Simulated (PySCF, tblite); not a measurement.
Species: C₆H₉NO₂.
Bonds: C1–C2, C2–O3 (double), C2–N4, N4–C5, C5–C6 (double), C6–C7, C7–O8, O8–C9, C5–C9. Hydrogens: H10, H11, H12 on C1; H13 on N4; H14 on C6; H15, H16 on C7; H17, H18 on C9.

Computed with GFN2-xTB (tblite), gas phase: Langevin dynamics at 200 K from the optimised GFN2-xTB geometry, time step 0.5 fs, friction 0.01 fs⁻¹, 2000 steps. Over the second half of the run the saved frames average 205 K.

Frame at 250 fs, instantaneous temperature 218 K:
```
atom  x, y, z in Å
C1     -3.118   -0.570    0.232
C2     -1.679   -0.915    0.157
O3     -1.252   -2.007    0.497
N4     -0.936    0.110   -0.311
C5      0.444    0.042   -0.467
C6      1.180    0.950   -1.086
C7      2.619    0.531   -1.054
O8      2.620   -0.627   -0.244
C9      1.292   -1.083    0.054
H10    -3.321    0.538    0.359
H11    -3.606   -1.162    1.011
H12    -3.639   -0.923   -0.644
H13    -1.304    0.955   -0.743
H14     0.870    1.831   -1.647
H15     3.356    1.231   -0.622
H16     2.903    0.199   -2.071
H17     1.094   -2.048   -0.472
H18     1.143   -1.354    1.132
```

Frame at 425 fs, instantaneous temperature 251 K:
```
atom  x, y, z in Å
C1     -2.922   -0.671    0.113
C2     -1.466   -1.113    0.154
O3     -1.034   -2.160    0.585
N4     -0.669   -0.077   -0.310
C5      0.737   -0.112   -0.318
C6      1.589    0.761   -0.893
C7      2.976    0.156   -0.716
O8      2.837   -1.000    0.092
C9      1.456   -1.248    0.310
H10    -2.960    0.422    0.200
H11    -3.286   -1.153    1.026
H12    -3.454   -1.074   -0.773
H13    -1.103    0.683   -0.827
H14     1.300    1.624   -1.498
H15     3.692    0.824   -0.213
H16     3.505   -0.092   -1.690
H17     1.205   -2.151   -0.249
H18     1.236   -1.388    1.367
```

Frame at 625 fs, instantaneous temperature 225 K:
```
atom  x, y, z in Å
C1     -3.040   -0.767   -0.027
C2     -1.587   -1.066    0.135
O3     -1.176   -2.007    0.801
N4     -0.742   -0.115   -0.351
C5      0.635   -0.131   -0.261
C6      1.513    0.420   -1.046
C7      2.883    0.280   -0.591
O8      2.744   -0.606    0.585
C9      1.412   -1.038    0.698
H10    -3.406   -0.423    0.955
H11    -3.546   -1.626   -0.384
H12    -3.195    0.058   -0.700
H13    -1.135    0.579   -0.958
H14     1.282    1.196   -1.759
H15     3.231    1.256   -0.233
H16     3.642   -0.123   -1.321
H17     1.271   -2.103    0.322
H18     1.061   -0.873    1.714
```

Frame at 800 fs, instantaneous temperature 186 K:
```
atom  x, y, z in Å
C1     -3.002   -0.702   -0.294
C2     -1.562   -1.070    0.006
O3     -1.226   -2.013    0.641
N4     -0.674   -0.166   -0.530
C5      0.697   -0.168   -0.321
C6      1.609    0.658   -0.789
C7      2.943    0.184   -0.319
O8      2.669   -0.733    0.788
C9      1.345   -1.205    0.566
H10    -3.220    0.255    0.239
H11    -3.640   -1.480    0.134
H12    -3.260   -0.629   -1.403
H13    -1.050    0.579   -1.147
H14     1.451    1.461   -1.455
H15     3.574    1.012    0.080
H16     3.439   -0.376   -1.074
H17     1.223   -2.219    0.131
H18     0.814   -1.283    1.559
```

Frame at 1000 fs, instantaneous temperature 191 K:
```
atom  x, y, z in Å
C1     -2.890   -0.482   -0.688
C2     -1.541   -0.885   -0.071
O3     -1.270   -1.903    0.491
N4     -0.586    0.035   -0.286
C5      0.749   -0.136   -0.137
C6      1.786    0.642   -0.458
C7      3.066   -0.079   -0.133
O8      2.678   -1.389    0.252
C9      1.272   -1.468    0.461
H10    -3.501    0.119   -0.029
H11    -3.478   -1.348   -0.883
H12    -2.826    0.171   -1.562
H13    -0.838    0.938   -0.688
H14     1.813    1.657   -0.772
H15     3.589    0.311    0.799
H16     3.822   -0.193   -0.902
H17     0.866   -2.426    0.095
H18     1.059   -1.532    1.508
```

Problem. What do single points at PBE0/pcSseg-1 (PySCF, gas phase) give on these frames?

Solution. 
```tsv
t (fs)	GFN2-xTB E above start (eV)	DFT E above lowest frame (eV)	HOMO (eV)	LUMO (eV)	dipole (D)
250	0.31	0.00	-6.34	-0.23	4.90
425	0.35	0.04	-6.20	-0.33	4.93
625	0.46	0.18	-6.41	-0.33	5.20
800	0.32	0.04	-6.33	-0.12	4.96
1000	0.49	0.24	-6.14	-0.28	5.07
```

Both levels order the frames alike by energy; measured from each level's lowest frame they differ by 0.06 eV at most. The HOMO–LUMO gap runs from 5.86 to 6.21 eV. These are instantaneous structures, not minima.

Problem. And the isotropic GIAO shieldings (ppm) from the same runs?

Solution. 
```tsv
atom	250 fs	425 fs	625 fs	800 fs	1000 fs	mean	range
C1	161.6	157.2	164.4	157.9	165.3	161.3	8.1
C2	19.5	16.0	14.3	23.4	25.4	19.7	11.1
O3	-93.9	-105.0	-120.4	-101.3	-93.8	-102.9	26.6
N4	109.7	98.2	113.7	109.5	111.9	108.6	15.5
C5	42.2	34.6	41.5	39.0	42.2	39.9	7.6
C6	79.4	81.1	86.8	89.5	89.8	85.3	10.4
C7	108.7	106.8	102.4	107.1	105.5	106.1	6.3
O8	298.9	311.5	289.3	286.7	305.2	298.3	24.8
C9	105.2	108.5	106.2	106.1	104.3	106.1	4.2
H10	29.1	29.6	29.0	28.9	29.8	29.3	0.9
H11	29.5	29.3	30.3	29.7	30.5	29.9	1.2
H12	29.6	28.8	30.7	28.4	30.0	29.5	2.3
H13	24.4	24.9	25.5	24.9	25.3	25.0	1.1
H14	26.5	26.3	27.3	27.4	27.3	27.0	1.1
H15	26.5	26.5	26.5	26.5	25.7	26.3	0.8
H16	26.4	26.2	26.0	27.3	26.8	26.5	1.3
```

What follows is the cost of the whole dynamics run. The run took 13 s wall on one thread of an Intel Xeon Platinum 8488C, no GPU (shared host), and the process peaked at 0.18 GiB of memory.
